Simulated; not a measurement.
Results of a calculation; reference values are marked as such.
Bh I, configuration [Rn] 5f14 6d5 7s2 (the NIST ground configuration).

Level of theory: scalar-relativistic Kohn-Sham, PBE, spin-unpolarised, spherical densities, point nucleus (a radial shooting solver on a logarithmic mesh with Libxc functionals).

Energy parts (hartree):
part                        energy
total                  -41569.1574
kinetic                 53655.9324
electron-nucleus      -109606.9518
Hartree                 15008.2706
exchange-correlation     -626.4087

Orbitals (lengths in bohr, moments of r in powers of bohr; <r^-3> diverges for s and p1/2; r(max) is where P^2 peaks; r(90%) holds 90 % of the orbital's charge):
orbital  occ.  eigenvalue (hartree)      <r^2>  r(90%)    r(max)  <r^-3>
1s          2             -6276.602  0.0001632  0.0201  0.005884       -
2s          2             -1249.680   0.002391  0.0704   0.03729       -
2p          6             -963.0434   0.002397  0.0725   0.03390   93470
3s          2             -330.2281    0.01549   0.171    0.1073       -
3p          6             -253.3353    0.01808   0.187    0.1147   24120
3d         10             -203.1150    0.01533   0.177   0.09468    2256
4s          2             -91.63736    0.06955   0.355    0.2379       -
4p          6             -66.76368    0.08631   0.397    0.2632    6852
4d         10             -47.62795    0.09308   0.419    0.2657   600.3
4f         14             -29.18206    0.08548   0.415    0.2251   140.3
5s          2             -22.47635     0.2742   0.697    0.4777       -
5p          6             -14.34505     0.3642   0.807    0.5431    1877
5d         10              -7.55178     0.4776   0.938    0.6003   142.0
5f         14              -1.32798     0.8146    1.28    0.6860   21.51
6s          2              -3.61225      1.227    1.48    0.9718       -
6p          6              -1.60525      1.993    1.92     1.188   322.4
6d          5              -0.16140      5.892    3.49     1.662   10.40
7s          2              -0.27010      9.370    4.23     2.427       -

The highest occupied level is 6d at -4.392 eV. The density falls to 0.001 e/bohr^3 at r = 4.71 bohr.

Time and hardware: the run behind this took 0.29 s on one thread (processor not recorded).
